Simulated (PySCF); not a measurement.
A PySCF script (with the pyscf-properties extension) for the NMR shieldings of `C=[C](C)[Ga@H-]1[O]C=CC=[O+]1`, C6H9GaO2, on a GFN2-xTB geometry:

```python
import basis_set_exchange as bse
import numpy as np
from pyscf import gto, dft
from pyscf.prop import nmr

atoms = """
C    -1.588884   -0.788897   -1.171911
C    -1.715046   -0.057156   -0.071089
C    -3.055809    0.329794    0.482777
Ga   -0.070021    0.555860    0.936446
O     1.232446   -0.913040    1.118340
C     2.334570   -1.077761    0.523443
C     2.934577   -0.189436   -0.359260
C     2.338327    1.023446   -0.677616
O     1.235129    1.454325   -0.238306
H    -2.436865   -1.151084   -1.739869
H    -0.612102   -1.056933   -1.558054
H    -3.170219    1.414800    0.444282
H    -3.870714   -0.133978   -0.072958
H    -3.121647    0.034302    1.532078
H    -0.056267    1.338316    2.279566
H     2.861611   -2.018858    0.738788
H     3.882351   -0.443918   -0.802573
H     2.869804    1.686537   -1.375739
"""
names = dict.fromkeys(["C", "Ga", "O", "H"], "pcSseg-1")
basis = {el: gto.basis.parse(bse.get_basis(n, elements=[el], fmt="nwchem")) for el, n in names.items()}
mol = gto.M(atom=atoms, basis=basis, charge=0, verbose=0)
mf = dft.RKS(mol, xc="PBE0")
mf.grids.level = 2
mf.grids.alignment = dft.numint.BLKSIZE   # the property module wants whole blocks of grid points
mf.conv_tol = 1e-9
mf.kernel()

calc = nmr.RKS(mf)   # GIAO
C = mf.mo_coeff
Co = C[:, mf.mo_occ > 0]
resp = mf.gen_response(singlet=True, hermi=2)
def vind(x):   # induced exchange potential for any number of trial vectors
    d = np.einsum("pi,xij,qj->xpq", C, 2 * x.reshape(-1, C.shape[1], Co.shape[1]), Co, optimize=True)
    return np.einsum("xpq,pi,qj->xij", resp(d - d.transpose(0, 2, 1)), C, Co, optimize=True).ravel()
mo1, _ = nmr.rhf.solve_mo1(calc, with_cphf=vind)
sigma = calc.kernel(mo1)
for i, s in enumerate(sigma):   # ppm
    w = np.linalg.eigvalsh((s + s.T) / 2)
    print("%2d %-2s iso %8.1f  s11 %8.1f  s22 %8.1f  s33 %8.1f" % (i, mol.atom_pure_symbol(i), w.mean(), *w))
```

Q: Give the expected output.

A: 
```
 0 C  iso     54.0  s11    -61.6  s22     79.4  s33    144.2
 1 C  iso     23.0  s11    -85.2  s22     -8.5  s33    162.8
 2 C  iso    156.7  s11    142.1  s22    143.5  s33    184.5
 3 Ga iso   1546.9  s11   1368.5  s22   1392.9  s33   1879.2
 4 O  iso      6.8  s11   -206.8  s22   -124.4  s33    351.5
 5 C  iso     -4.7  s11   -104.5  s22    -15.3  s33    105.8
 6 C  iso     79.1  s11    -36.4  s22    124.3  s33    149.3
 7 C  iso     -4.6  s11   -104.3  s22    -15.2  s33    105.8
 8 O  iso      6.1  s11   -207.2  s22   -126.0  s33    351.4
 9 H  iso     25.5  s11     22.6  s22     25.1  s33     28.8
10 H  iso     26.2  s11     23.6  s22     23.8  s33     31.3
11 H  iso     29.4  s11     25.5  s22     28.1  s33     34.5
12 H  iso     29.7  s11     26.4  s22     28.1  s33     34.7
13 H  iso     29.3  s11     25.2  s22     28.7  s33     34.2
14 H  iso     26.5  s11     20.6  s22     21.5  s33     37.4
15 H  iso     23.1  s11     20.1  s22     24.4  s33     25.0
16 H  iso     26.2  s11     25.0  s22     26.2  s33     27.3
17 H  iso     23.2  s11     20.1  s22     24.4  s33     25.0
```

These numbers come from an equivalent density-fitted implementation of the same equations, which agrees with the script to about 0.01 ppm for H and up to a few tenths of a ppm for heavy atoms, so last digits may differ.

Relativistic effects, spin–orbit coupling among them, are left out; they matter for Ga and for the light atoms bonded to it.

Size and cost of the density-fitted run: 222 basis functions, 86 s wall time on 1 thread of an Arm Neoverse N1, shared host; peak memory 0.94 GiB.
